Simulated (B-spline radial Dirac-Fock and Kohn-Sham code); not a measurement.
**Neutral oganesson: differential elastic cross section for positrons at 2.45 keV**

Method: relativistic (Dirac) partial waves in the static field of the Dirac-Fock atom, without polarisation or absorption potentials. Computed with a radial atomic solver.

| θ (°) | dσ/dΩ (a₀²/sr) |
| --- | --- |
| 0 | 331 |
| 1 | 307 |
| 2 | 249 |
| 3 | 181 |
| 5 | 81.2 |
| 7 | 35.8 |
| 10 | 12.9 |
| 15 | 4.05 |
| 20 | 1.86 |
| 25 | 1.02 |
| 30 | 0.616 |
| 40 | 0.279 |
| 50 | 0.152 |
| 60 | 0.0932 |
| 70 | 0.0623 |
| 80 | 0.0444 |
| 90 | 0.0334 |
| 100 | 0.0262 |
| 110 | 0.0213 |
| 120 | 0.0179 |
| 130 | 0.0155 |
| 140 | 0.0139 |
| 150 | 0.0127 |
| 160 | 0.0119 |
| 170 | 0.0115 |
| 180 | 0.0114 |

The total elastic cross section is 8.83 a₀², the first transport cross section 0.537 a₀² and the second, weighted with (3/2) sin²θ, 1.03 a₀². The mean deflection is ⟨1 − cos θ⟩ = 0.0608, and 1.4 % of the collisions scatter beyond 90°.
